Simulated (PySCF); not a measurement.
## Two-component Hartree-Fock for Ds⁷⁹⁺ (darmstadtium, charge +79)

Start: [Ar] 3d10 4s2 4p1; 4p3/2 filled at m_j = +3/2. Calculated with PySCF 2.14 in an even-tempered Gaussian basis (15 s from 18 bohr⁻², ratio 2.8; 14 p from 24 bohr⁻², ratio 2.8; 8 d from 42 bohr⁻², ratio 2.8; 4 f from 93 bohr⁻², ratio 3): generalised Hartree-Fock with the X2C-1e Hamiltonian and a Gaussian nucleus; one run each with spin-orbit coupling (SO) screened by Boettger's factors, then bare. This is a chosen level, not necessarily the ground level.

```json
{"spinor shell": "1s1/2", "electrons": "2", "ε, screened SO (eV)": "-188706.8", "ε, bare SO (eV)": "-188694.1", "weight of nominal j (bare SO)": "1.000", "rms radius, bare SO (bohr)": "0.0112"}
{"spinor shell": "2s1/2", "electrons": "2", "ε, screened SO (eV)": "-42796.1", "ε, bare SO (eV)": "-42792.1", "weight of nominal j (bare SO)": "1.000", "rms radius, bare SO (bohr)": "0.0458"}
{"spinor shell": "2p1/2", "electrons": "2", "ε, screened SO (eV)": "-41751.4", "ε, bare SO (eV)": "-41974.2", "weight of nominal j (bare SO)": "1.000", "rms radius, bare SO (bohr)": "0.0373"}
{"spinor shell": "2p3/2", "electrons": "4", "ε, screened SO (eV)": "-31961.2", "ε, bare SO (eV)": "-31923.3", "weight of nominal j (bare SO)": "1.000", "rms radius, bare SO (bohr)": "0.0497"}
{"spinor shell": "3s1/2", "electrons": "2", "ε, screened SO (eV)": "-15406.2", "ε, bare SO (eV)": "-15405.1", "weight of nominal j (bare SO)": "1.000", "rms radius, bare SO (bohr)": "0.117"}
{"spinor shell": "3p1/2", "electrons": "2", "ε, screened SO (eV)": "-14935.9", "ε, bare SO (eV)": "-14989.7", "weight of nominal j (bare SO)": "1.000", "rms radius, bare SO (bohr)": "0.110"}
{"spinor shell": "3p3/2", "electrons": "4", "ε, screened SO (eV)": "-12462.0", "ε, bare SO (eV)": "-12452.1", "weight of nominal j (bare SO)": "1.000", "rms radius, bare SO (bohr)": "0.132"}
{"spinor shell": "3d3/2", "electrons": "4", "ε, screened SO (eV)": "-11795.6", "ε, bare SO (eV)": "-11824.5", "weight of nominal j (bare SO)": "1.000", "rms radius, bare SO (bohr)": "0.112"}
{"spinor shell": "3d5/2", "electrons": "6", "ε, screened SO (eV)": "-11352.0", "ε, bare SO (eV)": "-11335.4", "weight of nominal j (bare SO)": "1.000", "rms radius, bare SO (bohr)": "0.118"}
{"spinor shell": "4s1/2", "electrons": "2", "ε, screened SO (eV)": "-7495.1", "ε, bare SO (eV)": "-7494.9", "weight of nominal j (bare SO)": "1.000", "rms radius, bare SO (bohr)": "0.244"}
{"spinor shell": "4p3/2", "electrons": "1", "ε, screened SO (eV)": "-6470.6", "ε, bare SO (eV)": "-6467.0", "weight of nominal j (bare SO)": "1.000", "rms radius, bare SO (bohr)": "0.254"}
```

```json
{"quantity": "E (hartree)", "screened SO": "-38645.96422", "bare SO": "-38660.72925"}
{"quantity": "M_J", "screened SO": "3/2", "bare SO": "3/2"}
{"quantity": "⟨J²⟩", "screened SO": "3.750", "bare SO": "3.750"}
{"quantity": "⟨L²⟩", "screened SO": "2.402", "bare SO": "2.423"}
{"quantity": "⟨S²⟩", "screened SO": "1.152", "bare SO": "1.173"}
```

Each row is a mean over spinors that exchange with the open shell spreads, by up to 21.719 eV (4s1/2).

Breit and QED terms are absent; they matter most for the inner s and p1/2 levels.

Densities and radii are taken from the X2C orbitals without a picture-change correction, which distorts them close to the nucleus.

Cost: of two timed runs behind this, the shorter took 9.8 s of wall time and the longer 10 s, on one thread of AMD EPYC 7R43. The hosts were shared with other jobs. Work shared with other runs, such as the integrals, isn't counted.
